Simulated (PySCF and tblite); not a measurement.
The numbers below are computed, except where a source is named.
System: C₆H₄N₂O₂, numbered as in [CH3:1]/[C:2]([C:3](=[O:4])[C:5]#[N:6])=[C:7](/[OH:8])[C:9]#[N:10].

Motion: rotation about the C7–O8 bond (torsion C2–C7–O8–H from 0° to 180°, rising). GFN2-xTB gives an electronic barrier of 13.7 kcal/mol and a reaction energy of 8.4 kcal/mol.

PBE0/pcSseg-1 + D3(BJ) on GFN2-xTB geometries gives 15.2 kcal/mol and k(298 K) = 643 s⁻¹.

What does PBE/pcSseg-1 + D3(BJ) give on GFN2-xTB geometries?

A barrier of 17.1 kcal/mol, 1.8 above the first DFT barrier (from unrounded values), a reaction energy of 12.3 kcal/mol and, with GFN2-xTB thermal terms, ΔG‡(298 K) = 15.9 kcal/mol and k = 29 s⁻¹ (2 equivalent paths).

Programs: tblite and PySCF.

Run time: the run behind this (14 atoms in its input) took 3.6 min on one thread of Arm Neoverse V1, with a peak memory of 0.9 GiB. The host was shared with other jobs.
